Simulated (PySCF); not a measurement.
Members of one series of related molecules.

All values: PBE0/pcSseg-1 (PySCF) at GFN2-xTB geometries, gas phase, one conformer each.

**Question.** Rank by LUMO energy, lowest first.
A. `C[SiH2]N([SiH3])[SiH2]/C=C\C#N`
B. `N#CCC[Si@H]1C[SiH2]N1[SiH3]`
C. `C[SiH2]N([SiH3])[SiH2]CCC#N`
D. `CCN([SiH3])[SiH2]CCC#N`
E. `C(#N)CC[SiH2]N1[SiH2]C[SiH2]1`

**Answer.** A (-2.08 eV), E (-0.69 eV), B (-0.56 eV), C (-0.12 eV), D (0.20 eV).

**Question.** Rank by the highest IAO charge on any atom, lowest value first.
A. `CCN([SiH3])[SiH2]CCC#N`
B. `C[SiH2]N[SiH2]CCC#N`
C. `N#CCC[SiH2]N1[SiH2]C[SiH2]1`
D. `[SiH2]1C[Si@@H](N1[SiH3])CCC#N`

**Answer.** A (+0.872 e), C (+0.895 e), B (+0.913 e), D (+1.024 e).

**Question.** Rank by the highest Hirshfeld charge on any atom, highest value first.
A. `C[SiH2]N([SiH3])[SiH2]/C=C\C#N`
B. `C(C[Si@@H]1N([SiH3])[SiH2]C1)C#N`
C. `N#CCC[SiH2]N1[SiH2]C[SiH2]1`

**Answer.** B (+0.401 e), C (+0.386 e), A (+0.374 e).

All values together:

```json
{"SMILES": "C[SiH2]N([SiH3])[SiH2]CCC#N", "change": "parent", "formula": "C4H14N2Si3", "μ (D)": "4.27", "HOMO (eV)": "-7.67", "LUMO (eV)": "-0.12", "lowest IAO charge (e)": "-1.035 (N)", "highest IAO charge (e)": "+0.890 (Si)", "lowest Hirshfeld charge (e)": "-0.346 (N)", "highest Hirshfeld charge (e)": "+0.373 (Si)"}
{"SMILES": "CCN([SiH3])[SiH2]CCC#N", "change": "Si replaced by C", "formula": "C5H14N2Si2", "μ (D)": "4.78", "HOMO (eV)": "-7.23", "LUMO (eV)": "0.20", "lowest IAO charge (e)": "-0.773 (N)", "highest IAO charge (e)": "+0.872 (Si)", "lowest Hirshfeld charge (e)": "-0.258 (N)", "highest Hirshfeld charge (e)": "+0.371 (Si)"}
{"SMILES": "C[SiH2]N([SiH3])[SiH2]/C=C\\C#N", "change": "C-C bond made double", "formula": "C4H12N2Si3", "μ (D)": "3.37", "HOMO (eV)": "-7.50", "LUMO (eV)": "-2.08", "lowest IAO charge (e)": "-1.039 (N)", "highest IAO charge (e)": "+0.897 (Si)", "lowest Hirshfeld charge (e)": "-0.350 (N)", "highest Hirshfeld charge (e)": "+0.374 (Si)"}
{"SMILES": "N#CCC[SiH2]N1[SiH2]C[SiH2]1", "change": "ring closed by a new Si-C bond", "formula": "C4H12N2Si3", "μ (D)": "4.46", "HOMO (eV)": "-7.54", "LUMO (eV)": "-0.69", "lowest IAO charge (e)": "-1.036 (N)", "highest IAO charge (e)": "+0.895 (Si)", "lowest Hirshfeld charge (e)": "-0.355 (N)", "highest Hirshfeld charge (e)": "+0.386 (Si)"}
{"SMILES": "N#CCC[Si@H]1C[SiH2]N1[SiH3]", "change": "ring closed by a new Si-C bond", "formula": "C4H12N2Si3", "μ (D)": "4.06", "HOMO (eV)": "-7.42", "LUMO (eV)": "-0.56", "lowest IAO charge (e)": "-1.036 (N)", "highest IAO charge (e)": "+1.024 (Si)", "lowest Hirshfeld charge (e)": "-0.355 (N)", "highest Hirshfeld charge (e)": "+0.401 (Si)"}
{"SMILES": "C[SiH2]N([SiH3])CCCC#N", "change": "Si replaced by C", "formula": "C5H14N2Si2", "μ (D)": "3.00", "HOMO (eV)": "-7.05", "LUMO (eV)": "0.23", "lowest IAO charge (e)": "-0.781 (N)", "highest IAO charge (e)": "+0.877 (Si)", "lowest Hirshfeld charge (e)": "-0.260 (N)", "highest Hirshfeld charge (e)": "+0.365 (Si)"}
{"SMILES": "C[Si@@H]1[C@H](CC#N)[SiH2]N1[SiH3]", "change": "ring closed by a new C-Si bond", "formula": "C4H12N2Si3", "μ (D)": "3.20", "HOMO (eV)": "-7.50", "LUMO (eV)": "-0.66", "lowest IAO charge (e)": "-1.030 (N)", "highest IAO charge (e)": "+1.027 (Si)", "lowest Hirshfeld charge (e)": "-0.355 (N)", "highest Hirshfeld charge (e)": "+0.407 (Si)"}
{"SMILES": "C[SiH2]N[SiH2]CCC#N", "change": "terminal Si group replaced by H", "formula": "C4H12N2Si2", "μ (D)": "3.94", "HOMO (eV)": "-7.47", "LUMO (eV)": "0.28", "lowest IAO charge (e)": "-0.946 (N)", "highest IAO charge (e)": "+0.913 (Si)", "lowest Hirshfeld charge (e)": "-0.334 (N)", "highest Hirshfeld charge (e)": "+0.383 (Si)"}
```

Conformers: `[CH3:1][SiH2:2][N:3]([SiH3:4])[SiH2:5][CH2:6][CH2:7][C:8]#[N:9]` with C1–Si2–N3–Si4 -22°, Si2–N3–Si5–C6 -151°, N3–Si5–C6–C7 50°, Si5–C6–C7–C8 -178°; `[CH3:1][CH2:2][N:3]([SiH3:4])[SiH2:5][CH2:6][CH2:7][C:8]#[N:9]` with C1–C2–N3–Si4 83°, C2–N3–Si5–C6 -152°, N3–Si5–C6–C7 55°, Si5–C6–C7–C8 -177°; `[CH3:1][SiH2:2][N:3]([SiH3:4])[SiH2:5]/[CH:6]=[CH:7]\[C:8]#[N:9]` with C1–Si2–N3–Si4 178°, Si2–N3–Si5–C6 -171°, N3–Si5–C6–C7 -114°; `[N:1]#[C:2][CH2:3][CH2:4][SiH2:5][N:6]1[SiH2:7][CH2:8][SiH2:9]1` with C2–C3–C4–Si5 178°, C3–C4–Si5–N6 179°, C4–Si5–N6–Si7 -8°; `[N:1]#[C:2][CH2:3][CH2:4][Si@H:5]1[CH2:6][SiH2:7][N:8]1[SiH3:9]` with C2–C3–C4–Si5 -62°, C3–C4–Si5–C6 -152°; `[CH3:1][SiH2:2][N:3]([SiH3:4])[CH2:5][CH2:6][CH2:7][C:8]#[N:9]` with C1–Si2–N3–Si4 169°, Si2–N3–C5–C6 -106°, N3–C5–C6–C7 63°, C5–C6–C7–C8 68°; `[CH3:1][Si@@H:2]1[C@H:3]([CH2:4][C:5]#[N:6])[SiH2:7][N:8]1[SiH3:9]` with Si2–C3–C4–C5 66°; `[CH3:1][SiH2:2][NH:3][SiH2:4][CH2:5][CH2:6][C:7]#[N:8]` with C1–Si2–N3–Si4 12°, Si2–N3–Si4–C5 175°, N3–Si4–C5–C6 178°, Si4–C5–C6–C7 179°.

**Question.** Give the shifts from the parent, `C[SiH2]N([SiH3])[SiH2]CCC#N`.

**Answer.** 
```
                            SMILES  change in μ (D)  change in HOMO (eV)  change in LUMO (eV)
            CCN([SiH3])[SiH2]CCC#N            +0.51                +0.44                +0.32
    C[SiH2]N([SiH3])[SiH2]/C=C\C#N            -0.90                +0.17                -1.96
       N#CCC[SiH2]N1[SiH2]C[SiH2]1            +0.19                +0.13                -0.57
       N#CCC[Si@H]1C[SiH2]N1[SiH3]            -0.21                +0.25                -0.44
            C[SiH2]N([SiH3])CCCC#N            -1.27                +0.62                +0.35
C[Si@@H]1[C@H](CC#N)[SiH2]N1[SiH3]            -1.07                +0.17                -0.54
               C[SiH2]N[SiH2]CCC#N            -0.33                +0.20                +0.40
```

Timing: 8 timed runs behind this (PBE0/pcSseg-1 NMR shielding; inputs of 20 to 23 atoms) took 62 s to 2.2 min of wall time each (median 84 s), on one thread of Arm Neoverse N1 or Intel Xeon. The hosts were shared with other jobs.
